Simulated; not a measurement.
Input:
A basis named .json is the Basis Set Exchange file of that set.

Input:
```yaml
crystal:
  periodic: [false, false, false]
  atoms:
    - {symbol: K, position_ang: [-0.00000000, -0.00000000, -0.65261744]}
    - {symbol: O, position_ang: [0.00000000, 0.00000000, 1.54996642]}
basis:
  gaussian:
    orbitals: def2-TZVPPD.json
    fitting: {mean_field: def2-universal-jkfit, correlation: def2-TZVPPD-RIFIT.json}
total_charge: -1
magnetization: {spin_polarized: true, initial_magnetization: 2}
correlation: {method: mp2, electrons: outside_noble_gas}
```

Problem. What final total energy does it print?

Solution. -674.21955 Eh (RI-MP2/def2-TZVPPD). The basis has 76 functions.

This state (charge -1, triplet) is run at the relaxed geometry of the species with charge 0 and multiplicity 2.
